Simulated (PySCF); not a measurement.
Species: C₇H₈S.
Atom-mapped SMILES: `[CH3:1][S:2][CH:3]=[C:4]1[CH:5]=[CH:6][CH:7]=[CH:8]1`

Probes without a nucleus sit at each ring's centroid and 1 Å off its mean plane on both sides; NICS is minus the shielding there, NICSzz its component along the normal. Level: GIAO PBE0/pcSseg-1 (PySCF, non-relativistic, gas phase) on the GFN2-xTB geometry, one conformer.

Ring bond lengths (Å), with Mayer bond orders in brackets: C4–C5 1.455 (1.10), C5–C6 1.348 (1.69), C6–C7 1.449 (1.14), C7–C8 1.348 (1.69), C8–C4 1.452 (1.12).

Give the NICS values of each ring in ppm.

```json
{"ring": "C4–C5–C6–C7–C8", "type": "5-membered carbocycle; formal bonds 2 double, 3 single", "NICS(0)": "-0.6", "NICS(1), two faces": "-4.2 / -4.2", "NICS(1)zz, two faces": "-5.7 / -5.7", "rms pucker (Å)": "0.00", "centre to ring atoms, mean (Å)": "1.20"}
```

What do they say, and how far can they be read as aromaticity?

- C4–C5–C6–C7–C8: mean NICS(1)zz -5.7 ppm, shielded. That is too small in size for a clear verdict by the NICS criterion.

How equal are the bonds by HOMA? HOMA = 1 − mean of α(R − Ropt)² over the ring bonds, with Krygowski's 1993 parameters (CC: Ropt 1.388 Å, α 257.7 Å⁻²).

- C4–C5–C6–C7–C8: HOMA 0.20 = 1 − EN − GEO, with mean bond length 1.410 Å, EN = α(Ropt − mean)² = 0.130 and GEO = α × variance = 0.668. The geometric and the magnetic index point the same way.

What is the mean of the two in-plane components of NICS at the second NICS(1) probe listed for ring C4–C5–C6–C7–C8, 1 Å off the ring?

The isotropic value is a third of the trace: (3 × -4.2 − (-5.7))/2 = -3.5 ppm.

Shape of the structure used: `[CH3:1][S:2][CH:3]=[C:4]1[CH:5]=[CH:6][CH:7]=[CH:8]1`: C1–S2–C3–C4 180°.

The PBE0/pcSseg-1 NMR shielding run behind this (16 atoms in its input) needed 32 s (wall time) on one thread of Arm Neoverse V2, with a peak memory of 0.84 GiB. The host was shared, so the time is rough.
